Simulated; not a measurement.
The polonium ion Po5+, 79 electrons, occupied as [Xe] 4f14 5d10 6s0.5 7s0.5 (fractional occupations, a model configuration).

All-electron calculation, Dirac Kohn-Sham, LDA (Slater exchange, Perdew-Wang correlation), spin-unpolarised, spherical densities, point nucleus. Program: a radial shooting solver on a logarithmic mesh with Libxc functionals.

Energy parts (eV):
| part | energy |
|---|---|
| total | -604904.93 |
| kinetic | 710818.44 |
| electron-nucleus | -1532303.97 |
| Hartree | 227284.47 |
| exchange-correlation | -10703.86 |

Orbitals (lengths in bohr, moments of r in powers of bohr; r(max) is where P^2 peaks; r(90%) holds 90 % of the orbital's charge):
orbital,occ.,eigenvalue (eV),r(90%),<r^4>,<r^2>,r(max),small-component weight
1s1/2,2,-93101.85,0.0285,3.137e-07,0.0003356,0.009476,1.03e-01
2s1/2,2,-16836.97,0.102,0.00004449,0.005020,0.05549,2.39e-02
2p1/2,2,-16188.86,0.0887,0.00002608,0.003519,0.04041,2.40e-02
2p3/2,4,-13734.34,0.101,0.00004329,0.004697,0.04837,2.10e-02
3s1/2,2,-4129.659,0.248,0.001601,0.03251,0.1562,8.08e-03
3p1/2,2,-3836.265,0.240,0.001381,0.02947,0.1453,8.03e-03
3p3/2,4,-3284.888,0.263,0.002003,0.03576,0.1613,7.14e-03
3d3/2,4,-2804.920,0.237,0.001302,0.02717,0.1249,7.04e-03
3d5/2,6,-2688.431,0.243,0.001453,0.02886,0.1293,6.80e-03
4s1/2,2,-1004.359,0.531,0.03452,0.1548,0.3501,2.82e-03
4p1/2,2,-876.3091,0.538,0.03611,0.1564,0.3472,2.72e-03
4p3/2,4,-739.2328,0.587,0.05142,0.1870,0.3795,2.38e-03
4d3/2,4,-531.1380,0.607,0.05797,0.1923,0.3697,2.17e-03
4d5/2,6,-505.5604,0.623,0.06428,0.2026,0.3794,2.09e-03
4f5/2,6,-234.5857,0.672,0.08881,0.2159,0.3319,1.73e-03
5s1/2,2,-229.4519,1.15,0.7625,0.7312,0.7528,7.98e-04
4f7/2,8,-228.5978,0.681,0.09381,0.2220,0.3364,1.70e-03
5p1/2,2,-184.1343,1.23,0.9934,0.8250,0.7852,7.10e-04
5p3/2,4,-156.5441,1.35,1.458,0.9989,0.8607,6.00e-04
5d3/2,4,-92.1669,1.66,3.236,1.439,0.9768,4.21e-04
5d5/2,6,-88.5278,1.71,3.638,1.526,1.005,3.98e-04
6s1/2,0.5,-68.1268,2.56,18.87,3.668,1.684,1.84e-04
7s1/2,0.5,-32.5637,4.84,245.7,13.56,3.453,6.57e-05

The highest occupied level is 7s1/2 at -32.564 eV. Summed over all electrons, <r^2> = 37.65 bohr^2, which gives a Langevin (diamagnetic) susceptibility term of -29.8 x 10^-6 cm^3/mol.

The run behind this took 0.2 s of wall time on one thread (processor not recorded).
